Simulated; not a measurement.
Polarisability of the mendelevium ion Md2+, [Rn] 5f13, at imaginary frequency. Method: scalar-relativistic Kohn-Sham, LDA (Slater exchange, VWN5 correlation), spin-polarised, spherical densities, finite nucleus; open shells are filled with parallel spins first (spin-orbit coupling, left out, can overturn this in heavy ions); Fermi nuclear charge, rms radius 5.89 fm (estimated from 0.836 A^(1/3) + 0.57 fm); computed with a radial shooting solver on a logarithmic mesh with Libxc functionals. Response by self-consistent Sternheimer equations with the Hartree and adiabatic LDA kernel, the relativistic mass of each level held fixed and spin-orbit coupling left out.

| w (hartree) | alpha1(iw) (bohr^3) |
|---|---|
| 0.00266 | 9.224 |
| 0.0143 | 9.218 |
| 0.0360 | 9.186 |
| 0.0697 | 9.086 |
| 0.118 | 8.856 |
| 0.186 | 8.433 |
| 0.280 | 7.803 |
| 0.413 | 7.010 |
| 0.605 | 6.082 |
| 0.892 | 4.988 |
| 1.35 | 3.729 |
| 2.12 | 2.435 |
| 3.59 | 1.316 |
| 6.94 | 0.5239 |
| 17.5 | 0.1188 |

Static values: alpha1 = 9.224 bohr^3 (1.367 angstrom^3; uncoupled 22.53). C6 = 65.99, triple-dipole C9 = 392.1 atomic units. One-pole (London) frequency 4 C6 / (3 alpha1^2) = 1.034 hartree, against 0.747 for minus the highest occupied eigenvalue.

Time and hardware: the run behind this needed 1.7 s on one thread (processor not recorded).
